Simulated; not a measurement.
Results of a calculation; reference values are marked as such.
Species: Ac2+. Configuration: [Rn] 7s1.

Level of theory: Dirac Kohn-Sham, PBEsol, spin-unpolarised, spherical densities, finite nucleus; Fermi nuclear charge, rms radius 5.6697 fm (a radial shooting solver on a logarithmic mesh with Libxc functionals).

Energy parts (eV):
| part | energy |
|---|---|
| total | -701138.41 |
| kinetic | 843282.42 |
| electron-nucleus | -1794687.77 |
| Hartree | 262333.18 |
| exchange-correlation | -12066.24 |

Orbitals (lengths in bohr, moments of r in powers of bohr):
| orbital | occ. | eigenvalue (eV) | <r^2> | <1/r> | <r^4> | <r> |
|---|---|---|---|---|---|---|
| 1s1/2 | 2 | -106736.5 | 0.0002876 | 115.6 | 2.339e-07 | 0.01434 |
| 2s1/2 | 2 | -19697.38 | 0.004259 | 29.02 | 0.00003226 | 0.05947 |
| 2p1/2 | 2 | -18990.56 | 0.002952 | 29.00 | 0.00001860 | 0.04833 |
| 2p3/2 | 4 | -15742.79 | 0.004121 | 21.93 | 0.00003336 | 0.05815 |
| 3s1/2 | 2 | -4921.439 | 0.02754 | 10.59 | 0.001151 | 0.1547 |
| 3p1/2 | 2 | -4596.693 | 0.02480 | 10.51 | 0.0009808 | 0.1455 |
| 3p3/2 | 4 | -3855.200 | 0.03098 | 8.647 | 0.001503 | 0.1633 |
| 3d3/2 | 4 | -3328.153 | 0.02335 | 8.551 | 0.0009606 | 0.1411 |
| 3d5/2 | 6 | -3175.096 | 0.02501 | 8.162 | 0.001087 | 0.1463 |
| 4s1/2 | 2 | -1232.690 | 0.1289 | 4.534 | 0.02387 | 0.3377 |
| 4p1/2 | 2 | -1087.284 | 0.1291 | 4.427 | 0.02451 | 0.3366 |
| 4p3/2 | 4 | -897.2461 | 0.1576 | 3.784 | 0.03635 | 0.3725 |
| 4d3/2 | 4 | -662.0734 | 0.1588 | 3.600 | 0.03912 | 0.3710 |
| 4d5/2 | 6 | -626.8301 | 0.1681 | 3.463 | 0.04374 | 0.3820 |
| 4f5/2 | 6 | -318.5524 | 0.1666 | 3.180 | 0.05059 | 0.3761 |
| 4f7/2 | 8 | -309.6752 | 0.1714 | 3.129 | 0.05347 | 0.3817 |
| 5s1/2 | 2 | -275.3744 | 0.5717 | 1.982 | 0.4604 | 0.7150 |
| 5p1/2 | 2 | -220.4969 | 0.6282 | 1.870 | 0.5667 | 0.7478 |
| 5p3/2 | 4 | -177.7580 | 0.7699 | 1.634 | 0.8526 | 0.8280 |
| 5d3/2 | 4 | -97.4969 | 1.015 | 1.403 | 1.577 | 0.9448 |
| 5d5/2 | 6 | -91.3099 | 1.080 | 1.353 | 1.787 | 0.9744 |
| 6s1/2 | 2 | -54.3266 | 2.843 | 0.8285 | 11.55 | 1.596 |
| 6p1/2 | 2 | -38.9621 | 3.587 | 0.7314 | 18.89 | 1.789 |
| 6p3/2 | 4 | -32.0201 | 4.517 | 0.6403 | 30.00 | 2.007 |
| 7s1/2 | 1 | -14.6421 | 15.15 | 0.3440 | 323.5 | 3.693 |

The highest occupied level is 7s1/2 at -14.642 eV. Summed over all electrons, <r^2> = 67.77 bohr^2, which gives a Langevin (diamagnetic) susceptibility term of -53.7 x 10^-6 cm^3/mol. The electron density at the nucleus is 4.839e+06 e/bohr^3.

Run time: the run behind this needed 0.24 s on one thread (processor not recorded).
